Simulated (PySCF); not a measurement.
All values below come from B3LYP-D3(BJ)/def2-TZVP // BP86-D3(BJ)/def2-SVP (PySCF). Gas-phase values, no solvent. B3LYP has the VWN-RPA correlation part, as in Gaussian. 

Reference species: [Mo(CO)6] (neutral, multiplicity 1).

```
Property         Result
-------------  --------
LUMO           -2.29 eV
HOMO–LUMO gap   4.91 eV
```

Changed species: [Mo(CO)5(N2)] (L = N2; the reference has L = CO).

Problem. What does the change do to the LUMO and HOMO–LUMO gap?

Solution. the LUMO falls by 0.18 eV, to -2.47 eV; the HOMO–LUMO gap drops by 0.40 eV, to 4.51 eV.
